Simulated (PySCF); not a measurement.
# Dipole moment and polarisability of GeCl(vinyl)3

Species: GeCl(vinyl)3, C6H9ClGe.
Structure used (PBE0-D3(BJ)/def2-SVP), in Å, numbered top down from 1:
```xyz
17
C6H9ClGe angstrom
Ge     0.0062   -0.0118   -0.0140
Cl     0.0371   -0.0134    2.1671
C      1.8275   -0.3041   -0.6047
C      2.8630   -0.4370    0.2271
H      1.9962   -0.3575   -1.6884
H      2.7303   -0.3897    1.3134
H      3.8823   -0.5989   -0.1405
C     -0.6645    1.7202   -0.5639
C     -1.0206    2.6816    0.2906
H     -0.7535    1.8989   -1.6436
H     -0.9474    2.5377    1.3741
H     -1.3997    3.6498   -0.0551
C     -1.1725   -1.4470   -0.5640
C     -1.8518   -2.2160    0.2894
H     -1.2763   -1.6194   -1.6435
H     -1.7718   -2.0757    1.3729
H     -2.5130   -3.0181   -0.0570
```

Level: PBE0/def2-SVPD (PySCF), static field, nuclei fixed, core orbitals frozen in the response. The polarisability tensor in these axes (au):

```
x   119.52   0.38  -0.32
y     0.38 118.25   0.39
z    -0.32   0.39 108.19
```

Task: Give the principal values, the mean and the anisotropy Δα = √{½[(α1 − α2)² + (α2 − α3)² + (α1 − α3)²]}.

Result: Principal values 108.17, 118.17 and 119.63 au; mean 115.32 au = 17.09 Å³ = 19.01 × 10⁻⁴⁰ C²·m²/J; Δα = 10.80 au (9 % of the mean).

Task: What is the dipole moment, and where does it point?

Result: (-0.04, 0.01, -2.27) D, 2.27 D in size, pointing from the negative to the positive side. Measured along this direction, the outermost atoms are Cl2 at the negative end and H15, H10 and H5 at the positive end.

Task: In TDDFT the mean static polarisability is Σ f/ω² over all singlet excitations (ω in hartree). How much of it do the 15 lowest give? Their energies (eV) and oscillator strengths: 5.89, 0.0000; 6.21, 0.0344; 6.21, 0.0325; 6.49, 0.2186; 6.50, 0.2101; 6.56, 0.0242; 6.85, 0.0181; 6.85, 0.0228; 6.86, 0.0022; 6.90, 0.0004; 6.99, 0.0178; 7.01, 0.0122; 7.03, 0.0022; 7.36, 0.1678; 7.36, 0.1754.

Result: They add up to 15.09 au, 13.1 % of the 115.32 au; the largest single term is 3.84 au, from the state at 6.49 eV. Terms in order: 0.00, 0.66, 0.62, 3.84, 3.68, 0.42, 0.29, 0.36, 0.03, 0.01, 0.27, 0.18, 0.03, 2.30, 2.40 au. Higher excitations give the rest. The strengths listed sum to 0.939.

Task: Traceless (Buckingham) quadrupole moment about the centre of nuclear charge: eigenvalues?

Result: -0.49, 0.13, 0.36 D·Å. The values depend on the origin, since the dipole doesn't vanish. The electronic extent ⟨r²⟩ about the same centre is 1519 bohr², a root-mean-square distance of 2.13 Å for the 94 electrons.

Task: What depolarisation ratio follows for Rayleigh scattering of linearly polarised light, taking the static tensor?

Result: ρ = 3Δα²/(45ᾱ² + 4Δα²) = 350.1/(598470 + 466.8) ≈ 0.000584.

The structure is a single PBE0-D3(BJ)/def2-SVP conformer in the gas phase; no vibrational or solvent corrections. The calculation is non-relativistic, for germanium too.

The TDDFT PBE0/def2-SVPD run behind this (17 atoms in its input) took 4.2 min on one thread of Intel Xeon at 2.5 GHz, with a peak memory of 1.2 GiB. The host was shared, so the time is rough.
